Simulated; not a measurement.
`CB(N)O[SiH3]` + H₂S → `CB(S)O[SiH3]` + NH₃  (ligand exchange at a B–N bond)

Isolated molecules relaxed with PBE0-D4/def2-TZVP; ΔE leaves out vibrations. CCSD(T)/CBS is the MP2 limit (def2-TZVPP, def2-QZVPP) plus CCSD(T) − MP2 in def2-TZVPP, frozen cores. This one scheme is used for every species. DFT in def2-TZVPP. One conformer a species, not always the lowest.

```tsv
level	ΔE (kcal/mol)	difference from CCSD(T)/CBS
r2SCAN-D4	9.7	-0.2
r2SCANh-D4	9.9	0.0
CAM-B3LYP-D4	11.9	2.0
ωB97X-V	10.6	0.7
B2PLYP	10.7	0.8
PBE-QIDH	9.9	0.0
BLYP	10.6	0.7
BHLYP	12.2	2.3
LC-ωPBE	11.2	1.3
CCSD(T)/def2-SVP	12.5	2.6
CCSD(T)/CBS	9.9	0
```

Largest T1 diagnostic among the species: 0.012.

The D4 term adds −0.8 kcal/mol with B3LYP and −0.4 kcal/mol with PBE0; it sums over pairs of atoms, weighted by their polarisabilities, and B3LYP, whose exchange is more repulsive, gets the larger term. From PBE to PBE0 (25 % exact exchange), in def2-TZVPP and without D4, ΔE moves by +0.8 kcal/mol. Leaving LDA and LC-ωPBE aside and taking each functional with its dispersion term where it has one, the values, not all of them listed here, spread over 3.8 kcal/mol, from revPBE-D4 to CAM-B3LYP-D4. LDA lies +1.7 kcal/mol from PBE without D4.

B3LYP here is the variant with VWN-RPA as its local correlation; programs differ in this.

CCSD(T)/CBS has its own doubt, a few kJ/mol and more with outer-core shells, so smaller differences from it don't rank the levels.

Wall-clock times of runs on species here (3 to 13 atoms): revPBE-D4/def2-TZVPP single point (4 runs), 0.15 to 2.5 s each; B3LYP-D4/def2-TZVPP single point (4 runs), 0.25 to 6 s each; wB97X-V/def2-TZVPP single point (4 runs), 0.45 to 10 s each; CCSD(T)/def2-TZVPP single point (4 runs), 0.3 s to 3.6 min each. They ran on 2 to 4 threads of AMD EPYC 7R13 or Arm Neoverse V1 (where recorded). Some hosts were shared, so the times are rough. The program was a development build.
